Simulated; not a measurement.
Values are calculated unless marked as measured or tabulated.
All-electron atom: the chromium ion Cr3+ in [Ne] 3s2 3p5 3d3 4p1 (not the ground configuration). Level of theory: Dirac Kohn-Sham, SOGGA, spin-unpolarised, spherical densities, finite nucleus; open shells fill j = l - 1/2 first; Fermi nuclear charge, rms radius 3.6452 fm (a radial shooting solver on a logarithmic mesh with Libxc functionals).

Spin-orbit splittings of the eigenvalues, e(l+1/2) - e(l-1/2), with zeta = 2 splitting/(2l+1) and mean radii in bohr:

shell	occ.	splitting (eV)	zeta (eV)	<r> j=l-1/2	<r> j=l+1/2
2p	6	8.645	5.763	0.2579	0.2607
3p	5	1.120	0.7466	0.9137	0.9211
3d	3	0.1251	0.05006	1.031	1.033
4p	1	0.1556	0.1037	2.616	2.631

The calculation behind this needed 0.13 s of wall time on one thread (processor not recorded).
